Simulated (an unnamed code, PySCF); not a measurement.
Torsion N1–Se2–O3–H6 in H3NOSe (SMILES N[Se]O); at each angle all else is relaxed with GFN2-xTB, and the levels are single points there.
Geometry at 270° (charge 0, multiplicity 1):
```xyz
6

N     -1.0056     0.0242    -0.0767
Se     0.4950    -0.4052     0.8792
O      1.6931    -0.2491    -0.4530
H     -1.7335    -0.6757    -0.0061
H     -1.3822     0.9333     0.1648
H      1.8036    -1.0854    -0.9140
```

On the grid 0° to 330°, 180° is the highest and 270° the lowest point at MP2/CBS(cc-pVTZ, cc-pVQZ) + ΔCCSD(T)/cc-pVTZ.

Frozen-core correlation. Filled d and f shells under p-block atoms count as core. CBS: X⁻³ extrapolation of the correlation energy, Hartree–Fock from the larger set.

Run with the unnamed code; PySCF for the dispersion terms. Values without a source in brackets are computed.

PBE/def2-TZVPP gives 5.59 kcal/mol for the energy at 180° less that at 270°.

### Question
Where do these levels fall relative to PBE: PBE-D3(BJ)/def2-TZVPP, r2SCAN/def2-TZVPP, PBE0/def2-TZVPP, wB97M-V/def2-TZVPP, MP2/CBS(cc-pVTZ, cc-pVQZ), MP2/CBS(cc-pVTZ, cc-pVQZ) + ΔCCSD(T)/cc-pVTZ.

### Answer
PBE-D3(BJ)/def2-TZVPP 0.02; r2SCAN/def2-TZVPP -0.25; PBE0/def2-TZVPP -0.24; wB97M-V/def2-TZVPP -0.16; MP2/CBS(cc-pVTZ, cc-pVQZ) -0.40; MP2/CBS(cc-pVTZ, cc-pVQZ) + ΔCCSD(T)/cc-pVTZ -0.27 kcal/mol. 1 of 6 lie above PBE; the widest gap is to MP2/CBS(cc-pVTZ, cc-pVQZ).
